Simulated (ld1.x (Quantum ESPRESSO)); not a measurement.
# Building the PAW potential for zirconium (Zr) (PBE, fully relativistic).

- Element: Zr (Z = 40)
- Generator: ld1.x (Quantum ESPRESSO) 7.5
- Type: PAW
- Functional: PBE
- Relativity: fully relativistic
- Frozen core: [Ar] 3d10 4s2
- Valence charge: 10
- Reference configuration: 4p6 4d2 5s0 5p0 (charge +2)
- Partial waves: 5s (bound, empty): rcut 1.75, rcutus 2.35 bohr; 5s channel at 3.05 Ry: rcut 1.75, rcutus 2.35 bohr; 4p (bound): rcut 1.75, rcutus 1.90 bohr; 5p (bound, empty): rcut 1.75, rcutus 1.90 bohr; 4d (bound): rcut 2.60, rcutus 2.85 bohr; 4d channel at 1.2 Ry: rcut 2.60, rcutus 2.85 bohr
- Local potential: all-electron potential smoothed inside 2.05 bohr (lloc = -1)
- Core correction: a·sin(br)/r model core, default radius (ld1.x builds one for every PAW set, though the input has nlcc=.false.)
- Augmentation charge: BESSEL, radius 1.25 bohr

Open shells are filled in proportion to 2j + 1 (rel_dist='average').

All-electron outer shells of the reference configuration (PBE, scalar-relativistic, ld1.x):

```
shell  level (eV)  outermost node (bohr)  outermost maximum (bohr)
   4s      -68.99                   0.55                      1.08
   4p      -46.92                   0.56                      1.17
   4d      -17.30                   0.58                      1.57
   5s      -16.04                   1.45                      2.85
   5p      -11.67                   1.66                      3.44
```

What the tests gave:

* Configuration tests: test run stopped at test 1 of 7 (negative rho)

The ghost test of this file was not conclusive.

Generation and tests took about 1.6 s on one core of a shared server CPU.
